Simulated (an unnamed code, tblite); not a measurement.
Two members of one family (Series CuX(THT)), computed with the unnamed code in the gas phase. The two geometries come from different levels. Binding counts from free atoms in the multiplicity of their measured ground term, without zero-point energy. Singlets are spin-restricted. Names give formal oxidation states. The structures are stationary points that may keep the symmetry of their start.

First: Cu(THT)(NH2) (singlet, charge 0, PBE0-D4/def2-SVP geometry).

| atom | x (Å) | y (Å) | z (Å) |
| --- | --- | --- | --- |
| Cu1 | -1.434 | 1.153 | -1.129 |
| S2 | -0.578 | 1.053 | 0.906 |
| C3 | 1.227 | 0.913 | 0.521 |
| C4 | 1.622 | -0.532 | 0.812 |
| C5 | 0.402 | -1.409 | 0.557 |
| C6 | -0.750 | -0.737 | 1.283 |
| H7 | 1.771 | 1.641 | 1.138 |
| H8 | 1.358 | 1.181 | -0.536 |
| H9 | 2.486 | -0.828 | 0.196 |
| H10 | 1.929 | -0.628 | 1.867 |
| H11 | 0.178 | -1.451 | -0.521 |
| H12 | 0.551 | -2.441 | 0.912 |
| H13 | -1.744 | -1.062 | 0.947 |
| H14 | -0.681 | -0.866 | 2.375 |
| N15 | -2.183 | 1.075 | -2.790 |
| H16 | -1.474 | 0.997 | -3.523 |
| H17 | -2.680 | 1.941 | -3.014 |

```csv
level,HOMO (eV),LUMO (eV),gap (eV),binding per atom (eV)
PBE-D4/def2-SVP,-3.34,-0.73,2.61,3.98
PBE-D4/def2-TZVP,-3.91,-1.15,2.76,3.95
PBE-D4/def2-TZVPD,-4.08,-1.33,2.75,3.95
r2SCAN-D4/def2-TZVP,-4.05,-0.94,3.10,3.86
PBE0-D4/def2-TZVPD,-5.18,-0.51,4.67,3.87
```

Metal–donor distances: 1 × S 2.21 Å, 1 × N 1.82 Å.

Second: Cu(THT)(vinyl) (singlet, charge 0, PBE-D4/def2-SVP geometry).

```xyz
19

Cu   -0.2743   -1.0971   -1.0678
S    -0.5752    1.1269   -0.9993
C     1.1098    1.6477   -0.3686
C     0.9264    2.0163    1.1087
C    -0.2026    1.1427    1.6703
C    -1.3581    1.2594    0.6799
H     1.4664    2.4898   -0.9918
H     1.7883    0.7843   -0.5096
H     1.8771    1.8804    1.6648
H     0.6448    3.0876    1.1965
H     0.1244    0.0809    1.7251
H    -0.5113    1.4588    2.6878
H    -2.1123    0.4540    0.7643
H    -1.8678    2.2434    0.7428
C    -0.0098   -2.9624   -1.0676
C    -0.3950   -3.8057   -2.0537
H     0.4969   -3.4473   -0.2048
H    -0.9107   -3.4599   -2.9683
H    -0.2169   -4.8999   -2.0085
```

Question: Estimate the same table for the second.

Answer: 
```json
{"level": "PBE-D4/def2-SVP", "HOMO (eV)": "-4.33", "LUMO (eV)": "-1.09", "gap (eV)": "3.24", "binding per atom (eV)": "4.20"}
{"level": "PBE-D4/def2-TZVP", "HOMO (eV)": "-4.61", "LUMO (eV)": "-1.43", "gap (eV)": "3.18", "binding per atom (eV)": "4.14"}
{"level": "PBE-D4/def2-TZVPD", "HOMO (eV)": "-4.64", "LUMO (eV)": "-1.58", "gap (eV)": "3.06", "binding per atom (eV)": "4.14"}
{"level": "r2SCAN-D4/def2-TZVP", "HOMO (eV)": "-4.67", "LUMO (eV)": "-1.22", "gap (eV)": "3.44", "binding per atom (eV)": "4.06"}
{"level": "PBE0-D4/def2-TZVPD", "HOMO (eV)": "-5.71", "LUMO (eV)": "-0.72", "gap (eV)": "4.99", "binding per atom (eV)": "4.07"}
```

Metal–donor distances: 1 × S 2.25 Å, 1 × C 1.88 Å. The relaxed triplet lies at 2.15 eV (r2SCAN-D4/def2-TZVP) to 2.37 eV (PBE-D4/def2-TZVP) from the singlet.

Timing (inputs of 17 to 19 atoms), on Arm Neoverse V1 or Intel Xeon Platinum 8581C, for example: PBE-D4/def2-SVP single point in the unnamed code (4 runs, 17 to 19 atoms), 2.2 to 7 s each on 4 threads; PBE-D4/def2-TZVPD single point in the unnamed code (2 runs, 17 to 19 atoms), 7 to 9.5 s each on 4 threads; r2SCAN-D4/def2-TZVP single point in the unnamed code (5 runs, 17 to 19 atoms), 6.5 to 30 s each on 4 threads; PBE0-D4/def2-TZVPD single point in the unnamed code (2 runs, 17 to 19 atoms), 13 to 15 s each on 4 threads; PBE-D4/def2-SVP relaxation in the unnamed code (19 atoms), 21 s on 4 threads; PBE0-D4/def2-SVP relaxation in the unnamed code (17 atoms), 2 min on 4 threads. This isn't a like-for-like benchmark. The hosts were shared with other jobs. The unnamed code was a development build.
